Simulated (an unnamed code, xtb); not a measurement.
One start, two levels: Si(Me)3(OH) (intended: SMILES C[Si](C)(C)O), positions of C4 and O5 exchanged.

```xyz
15

C     -1.5710    -0.8022    -0.4143
Si    -0.0041     0.0229     0.2994
C      1.5103    -1.1082     0.1330
C     -0.1491     0.2309     1.9216
O      0.2740     1.6958    -0.5748
H     -1.4672    -1.0100    -1.4736
H     -2.4487    -0.1724    -0.2918
H     -1.7744    -1.7450     0.0851
H      2.3939    -0.6440     0.5599
H      1.7238    -1.3341    -0.9071
H      1.3522    -2.0489     0.6504
H      0.4370     1.5676    -1.6399
H     -0.5788     2.3580    -0.4566
H      1.1435     2.2078    -0.1712
H     -0.8412     0.7819     2.2799
```
Charge 0, spin multiplicity 1.

With GFN2-xTB in xtb 6.7.1 the first stationary point (minimum of the loosely bound pieces) lies 901.2 kJ/mol below the start; it ends as a complex of C3H8Si + H2O (closest contact Si2···O5 2.7 Å), SMILES C=[Si](C)C.O; point group Cs.

What does PBE0/def2-TZVP, restricted (unnamed code) give from the same start?

The same connectivity: the first stationary point (minimum of the loosely bound pieces) lies 864.8 kJ/mol below the start; it ends as a complex of C3H8Si + H2O (closest contact C4···H13 2.4 Å), SMILES C=[Si](C)C.O; point group C1.
Bond lengths (Å): C1–Si2 1.859, C1–H6 1.093, C1–H7 1.091, C1–H8 1.093, Si2–C3 1.857, Si2–C4 1.705, C3–H9 1.091, C3–H10 1.093, C3–H11 1.093, C4–H14 1.085, C4–H15 1.085, O5–H12 0.960, O5–H13 0.972; angles (°): Si2–C1–H6 110.2, Si2–C1–H7 110.7, Si2–C1–H8 111.1, H6–C1–H7 108.7, H6–C1–H8 107.6, H7–C1–H8 108.5, C1–Si2–C3 114.8, C1–Si2–C4 122.5, C3–Si2–C4 122.7, Si2–C3–H9 110.5, Si2–C3–H10 109.8, Si2–C3–H11 111.4, H9–C3–H10 108.4, H9–C3–H11 108.7 (the first ones only); closest contact between the pieces: C4···H13 2.41. Distances between the pieces and their soft modes are only loosely converged.
PBE0: Another start of this set ends 301.0 kJ/mol lower at this level (the intended structure, SMILES C[Si](C)(C)O; Cs). Bonds are judged by distance (1.2 times the sum of covalent radii, 1.32 for bridging hydrogen, 1.5 where pieces are held stiffly; atoms across a flat four-ring of two O, N, S or halogen bridges, and doubly bridged s-block atoms, are not joined).
